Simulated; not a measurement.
`CC(C)(C)C[SiH3]` and `CCC(C)(C)C` differ in one atom or group.

PBE0-D4/def2-TZVP geometries, multiplicity 1.

```
                                           property  `CC(C)(C)C[SiH3]`
                HOMO–LUMO gap (PBE/def2-TZVPP) / eV               6.98
               HOMO–LUMO gap (PBE0/def2-TZVPP) / eV               9.04
            HOMO–LUMO gap (ωB97M-V/def2-TZVPP) / eV              12.74
                 LUMO energy (PBE0/def2-TZVPP) / eV               0.66
vertical ionisation energy (CCSD(T)/CBS(def2)) / eV              10.63
     size of the dipole moment (PBE/def2-TZVPP) / D               0.99
```

**Question.** Give the same properties after the change, and the shifts. (An estimate is asked.)

**Answer.** Computed: 
```tsv
property	`CCC(C)(C)C`	shift
HOMO–LUMO gap (PBE/def2-TZVPP) / eV	7.58	0.60
HOMO–LUMO gap (PBE0/def2-TZVPP) / eV	9.69	0.65
HOMO–LUMO gap (ωB97M-V/def2-TZVPP) / eV	13.40	0.66
LUMO energy (PBE0/def2-TZVPP) / eV	1.04	0.38
vertical ionisation energy (CCSD(T)/CBS(def2)) / eV	11.07	0.44
size of the dipole moment (PBE/def2-TZVPP) / D	0.06	-0.93
```

With PBE0 the HOMO falls by 0.28 eV and the LUMO rises by 0.38 eV, so the gap widens by about 0.66 eV. PBE moves the HOMO by -0.21 eV and ωB97M-V by -0.35 eV. Dipoles are sizes alone; their direction can turn.

Positive LUMOs are unbound, so they and the gaps depend on the basis.

Wall-clock times of runs on species here (20 atoms): PBE0-D4/def2-TZVPP single point (2 runs), 1.9 to 4.3 s each; B97M-V/def2-TZVPP single point (2 runs), 2.7 to 7 s each; PBE0-D4/def2-TZVP relaxation (2 runs), 6 to 15 s each; CCSD(T)/def2-TZVPP single point (2 runs), 11 to 20 s each. They ran on one NVIDIA H100 GPU, with 2 threads of AMD EPYC 7R13. The hosts and some GPUs were shared with other jobs. The program was a development build.
